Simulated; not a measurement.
Values are calculated unless marked as measured or tabulated.
Md91+, configuration [Ne].

Code: a radial shooting solver on a logarithmic mesh with Libxc functionals. Model: Dirac Kohn-Sham, LB94 model potential, spin-unpolarised, spherical densities, finite nucleus; Fermi nuclear charge, rms radius 5.89 fm (estimated from 0.836 A^(1/3) + 0.57 fm).

Energy parts (eV):
| part | energy |
|---|---|
| kinetic | 866465.88 |
| electron-nucleus | -1512668.94 |
| Hartree | 33998.89 |
(The LB94 potential has no energy functional, so no total or exchange-correlation energy is given.)

Orbitals (lengths in bohr, moments of r in powers of bohr):
| orbital | occ. | eigenvalue (eV) | <1/r> | small-component weight |
|---|---|---|---|---|
| 1s1/2 | 2 | -156551.2 | 146.7 | 1.59e-01 |
| 2s1/2 | 2 | -38100.97 | 38.45 | 3.91e-02 |
| 2p1/2 | 2 | -37402.08 | 38.56 | 3.93e-02 |
| 2p3/2 | 4 | -31016.82 | 25.83 | 3.21e-02 |
| 3s1/2 | 0 | -15728.12 | 15.10 | 1.58e-02 |
| 3p1/2 | 0 | -15500.84 | 15.06 | 1.58e-02 |
| 3p3/2 | 0 | -13682.55 | 11.47 | 1.38e-02 |

The highest occupied level is 2p3/2 at -31017 eV. The electron density at the nucleus is 1.261e+07 e/bohr^3. For comparison, the ionisation energy in NIST's Atomic Spectra Database is 31000 eV (theoretical). In exact Kohn-Sham theory the highest level is minus the ionisation energy, but local and semilocal functionals leave it too shallow, through self-interaction and a potential that decays too fast; potentials with the right tail come closer. The density falls to 0.001 e/bohr^3 at r = 0.23 bohr.

The calculation behind this took 0.06 s of wall time on one thread (processor not recorded).
